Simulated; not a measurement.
Reactions of CH4F2GeO, SMILES `O[CH](F)[GeH2][F]`.

Isolated molecules relaxed with PBE0-D4/def2-TZVP; ΔE leaves out vibrations. CBS: MP2 limit from def2 TZ/QZ plus the TZ coupled-cluster correction, frozen cores. This one scheme is used for every species, atoms too. Open shells (•) are unrestricted, without spin–orbit coupling. Spin–orbit coupling would lower the free atoms: a little for C, F, O; clearly for Ge. For Ge, Se outer-core shells are correlated without core-valence functions, so the limit isn't a true one: a few kJ/mol of doubt a bond, and 10 to 20 or more in all where bonds break to atoms. Scalar relativity is left out up to krypton. Each species was taken in one conformer, which may not be the lowest.

Q: Order these by ΔE at CCSD(T)/CBS, lowest first. (An estimate is asked.)
A. `O[CH](F)[GeH2][F]` + `C[SeH]` → `C[Se]C(O)F` + `[F][GeH3]`
B. `O[CH](F)[GeH2][F]` → `[CH3][Ge]([OH])([F])[F]`
C. `O[CH](F)[GeH2][F]` → C• + 2 F• + Ge• + 4 H• + O•
D. `O[CH](F)[GeH2][F]` + CH₃NH₂ → `C[NH][GeH2][F]` + `OCF`

A: B (-3.22 eV), D (-0.65 eV), A (+0.11 eV), C (+32.35 eV).

Largest T1 diagnostic: 0.012, for `O[CH](F)[GeH2][F]`.

Wall times of runs on species here (5 to 10 atoms): PBE0-D4/def2-TZVP relaxation (8 runs), 4.4 to 41 s each; PBE0-D4/def2-TZVP vibrational analysis (6 runs), 24 s to 1.9 min each. They ran on 2 to 4 threads of Arm Neoverse V1 or Arm Neoverse V2 (where recorded). Some hosts were shared with other jobs. The program was a development build.
